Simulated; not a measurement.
Values are calculated unless marked as measured or tabulated.
Numerical settings for the seaborgium ion Sg+, [Rn] 5f14 6d3 7s2. Code: a radial shooting solver on a logarithmic mesh with Libxc functionals. Model: scalar-relativistic Kohn-Sham, PBE, spin-polarised, spherical densities, finite nucleus; open shells are filled with parallel spins first (spin-orbit coupling, left out, can overturn this in heavy ions); Fermi nuclear charge, rms radius 5.97 fm (estimated from 0.836 A^(1/3) + 0.57 fm). The defaults (mesh step 0.008 in ln r, mesh end at 40 bohr or more with all orbitals vanishing there, Anderson mixing 0.5 over 9 steps, residual threshold near 1e-9 with the energy settled to 1e-9 hartree or 1e-11 of itself, here a cap of 66 iterations) give E = -40454.165 hartree and 6d at -12.561 eV in 15 iterations. Run on one thread of a shared host, so times are rough (Arm Neoverse V2): 0.35 s of CPU time, 0.35 s wall, 15 iterations on 2398 mesh points. One setting is changed at a time: mesh step in ln r 0.08; mesh step in ln r 0.012; mesh step in ln r 0.12; mesh end (bohr) 1; mesh end (bohr) 400; residual threshold 0.01; residual threshold 1e-05; mixing 0.01; linear mixing, mixing 0.2; linear mixing, mixing 0.8; mixing history 3; iteration cap 2. Which runs fail to converge, and which converge to a wrong energy?

Answer. Not converged within the cap: mesh step in ln r 0.08; mesh step in ln r 0.12; linear mixing, mixing 0.2; linear mixing, mixing 0.8; iteration cap 2. Settled on a wrong energy, with an occupied level pushed above zero by the early mesh end: mesh end (bohr) 1 (+470 hartree). Apart from these: no run marked as converged misses the energy by more than 1 mhartree.
